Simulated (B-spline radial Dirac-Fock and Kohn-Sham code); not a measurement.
**Photoelectron lines of Ta³⁺ at 6390 eV**

System: the Ta³⁺ ion, configuration [Xe] 4f14 5d2.

Level of theory: a relativistic central-field model (Hartree-Slater potential of the initial state, Latter tail, multipole expansion of the photon field, Dirac-Fock thresholds); a radial finite-basis atomic code. The asymmetry parameter β is from the dipole term alone. Kinetic energies are from the vacuum level. Open shells are spread statistically over j, without multiplet splitting.

The last column is dσ/dΩ = σ/(4π) · [1 − (β/2) P₂(cos θ)] at θ = 90° from the beam of unpolarised light.

| subshell | electrons | binding (eV) | kinetic (eV) | σ (kb) | β | dσ/dΩ (kb/sr) |
| --- | --- | --- | --- | --- | --- | --- |
| 3s | 2 | 2752.0 | 3638.0 | 8.09 | 1.95 | 0.958 |
| 3p1/2 | 2 | 2509.2 | 3880.8 | 10.7 | 1.60 | 1.20 |
| 3p3/2 | 4 | 2235.3 | 4154.7 | 19.8 | 1.68 | 2.24 |
| 3d3/2 | 4 | 1830.7 | 4559.3 | 12.9 | 1.26 | 1.35 |
| 3d5/2 | 6 | 1772.3 | 4617.7 | 17.3 | 1.18 | 1.79 |
| 4s | 2 | 609.1 | 5780.9 | 2.16 | 1.95 | 0.256 |
| 4p1/2 | 2 | 508.6 | 5881.4 | 2.47 | 1.64 | 0.277 |
| 4p3/2 | 4 | 445.7 | 5944.3 | 4.38 | 1.73 | 0.499 |
| 4d3/2 | 4 | 280.3 | 6109.7 | 2.35 | 1.27 | 0.247 |
| 4d5/2 | 6 | 268.8 | 6121.2 | 3.14 | 1.17 | 0.323 |
| 4f5/2 | 6 | 61.80 | 6328.2 | 0.234 | 0.78 | 0.0222 |
| 4f7/2 | 8 | 59.92 | 6330.1 | 0.288 | 0.76 | 0.0272 |
| 5s | 2 | 112.7 | 6277.3 | 0.392 | 1.95 | 0.0464 |
| 5p1/2 | 2 | 80.65 | 6309.3 | 0.372 | 1.64 | 0.0418 |
| 5p3/2 | 4 | 71.65 | 6318.3 | 0.633 | 1.73 | 0.0722 |
| 5d3/2 | 0.8 | 34.38 | 6355.6 | 0.0362 | 1.27 | 0.00379 |
| 5d5/2 | 1.2 | 33.73 | 6356.3 | 0.0474 | 1.16 | 0.00487 |

Branching ratios of the spin-orbit partners (statistical value in brackets): 3p 1.84 (2.00), 3d 1.35 (1.50), 4p 1.77 (2.00), 4d 1.34 (1.50), 4f 1.23 (1.33), 5p 1.70 (2.00), 5d 1.31 (1.50).

Run: 7.1 s of CPU time on 1 thread of Neoverse-V2 (shared host), peak memory 0.45 GiB.

Values without a named source are computed, but for edge energies of neutral atoms, which are taken from tables.
